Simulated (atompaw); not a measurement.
# LDA (PW92) PAW (atompaw) dataset for americium (Am), scalar-relativistic all-electron reference.

The input file (atompaw 4.2.0.5):

```
Am 95
LDA-PW scalarrelativistic loggrid 2001 logderivrange -6 5 276
7 7 6 5 0 0
7 1 0
6 2 1
5 3 6
0 0 0
c
c
c
c
c
v
v
c
c
c
c
v
v
c
c
c
v
c
v
3
3.00 2.25 2.85 2.75
n
n
y
0.5
n
y
0.4
n
custom rrkj gramschmidtortho sinc
bessel
2.45
3.00
2.55
0.90
3.00
3.00
1.55
3.00
PWSCFOUT
UPFDX 0.0125d0 UPFXMIN -7.d0 UPFZMESH 95.d0
END
```

Command:

```bash
atompaw < Am.input > Am.log
```

Resulting log (summary file):

```
Completed calculations for Am (AE)

 Exchange-correlation type: LDA, Perdew-Wang correlation

 Radial integration grid is logarithmic
 r0 =   7.3182042E-05 h =   6.9522940E-03   n =      2001 rmax =   8.0000000E+01

 Scalar relativistic calculation

 AEatom converged in  36 iterations
   nz     =  95.00
   delta  =       5.392391897914E-15

 All Electron Orbital energies:
  n  l      occupancy      energy
  1  0      2.0000000E+00 -9.2294742E+03
  2  0      2.0000000E+00 -1.7473962E+03
  3  0      2.0000000E+00 -4.4591514E+02
  4  0      2.0000000E+00 -1.1588542E+02
  5  0      2.0000000E+00 -2.6318933E+01
  6  0      2.0000000E+00 -3.9881432E+00
  7  0      2.0000000E+00 -3.3997170E-01
  2  1      6.0000000E+00 -1.4338417E+03
  3  1      6.0000000E+00 -3.5963388E+02
  4  1      6.0000000E+00 -8.7758237E+01
  5  1      6.0000000E+00 -1.7448347E+01
  6  1      6.0000000E+00 -1.8729204E+00
  7  1      0.0000000E+00 -8.7425640E-02
  3  2      1.0000000E+01 -2.8875873E+02
  4  2      1.0000000E+01 -6.0848453E+01
  5  2      1.0000000E+01 -8.5004704E+00
  6  2      1.0000000E+00 -1.6647571E-01
  4  3      1.4000000E+01 -3.2771301E+01
  5  3      6.0000000E+00 -4.5003619E-01

 Total energy
   Total                    :   -60750.79278017753677

 ---
 Completed calculations for Am (SC)

 Exchange-correlation type: LDA, Perdew-Wang correlation

 Radial integration grid is logarithmic
 r0 =   7.3182042E-05 h =   6.9522940E-03   n =      2001 rmax =   8.0000000E+01

 Scalar relativistic calculation

 SCatom converged in   4 iterations
   nz     =  95.00
   delta  =       2.079649458885E-15

 Valence Electron Orbital energies:
  n  l      occupancy      energy
   6  0      2.0000000E+00 -3.9881432E+00
   7  0      2.0000000E+00 -3.3997171E-01
   6  1      6.0000000E+00 -1.8729204E+00
   7  1      0.0000000E+00 -8.7425640E-02
   6  2      1.0000000E+00 -1.6647571E-01
   5  3      6.0000000E+00 -4.5003619E-01

 Total energy
   Total                    :   -60750.79278019334015
   Valence                  :    -1109.35008170842639

 PAW parameters:
       lmax =            3
         rc =    3.0057298732637454
        irc =         1529
   rc_shape =    2.2602339816016732
    rc_vloc =    2.8629516910402182
    rc_core =    2.7651386493280934
   Vloc: truncated form - Vps(r)=A.sin(qr)/r for r<rc
   Projector type: RRKJ pseudization + Gram-Schmidt ortho.
   Sinc^2 compensation charge shape zeroed at   2.2602E+00

 Number of basis functions     8
 No.   n  nodes  l      Energy         Cp coeff         Occ
  1    6    5    0   -0.3988143E+01  0.1000000E+01  0.2000000E+01
  2    7    6    0   -0.3399717E+00  0.6154904E+00  0.2000000E+01
  3    6    4    1   -0.1872920E+01  0.1000000E+01  0.6000000E+01
  4    7    5    1   -0.8742564E-01  0.9046994E+00  0.0000000E+00
  5    6    3    2   -0.1664757E+00  0.1000000E+01  0.1000000E+01
  6  999    4    2    0.5000000E+00  0.5649783E-02  0.0000000E+00
  7    5    1    3   -0.4500362E+00  0.1000000E+01  0.6000000E+01
  8  999    2    3    0.4000000E+00  0.9427042E+00  0.0000000E+00

 Eigenvalues of overlap operator (in the basis of projectors):
    1        4.85758991E-02
    2        9.43670157E-02
    3        3.50754150E-01
    4        7.16014708E-01
    5        3.78126028E+00
    6        8.08401095E+00
    7        9.67763711E+00
    8        8.56782881E+01

 Orbital leakage outside PAW augmentation regions
   orb  is_core?  %out_of_sphere
   1 0    T           0.00
   2 0    T           0.00
   3 0    T           0.00
   4 0    T           0.00
   5 0    T           0.00
   6 0    F           0.26
   7 0    F          72.58
   2 1    T           0.00
   3 1    T           0.00
   4 1    T          -0.00
   5 1    T           0.00
   6 1    F           2.96
   7 1    F          94.64
   3 2    T           0.00
   4 2    T           0.00
   5 2    T           0.00
   6 2    F          46.30
   4 3    T           0.00
   5 3    F           1.99

 Summary of PAW energies
   Total valence energy     :  -1109.35145316386456
   Smooth energy            :    115.40015590664412
   One center               :  -1224.75160907050872
   Smooth kinetic           :     62.58083123081131
   Vloc energy              :     49.28479144263720
   Smooth exch-corr         :    -16.67948648255701
   One-center xc            :   -954.24032225471626
```

The run took about 11 s on one core of a shared server CPU.
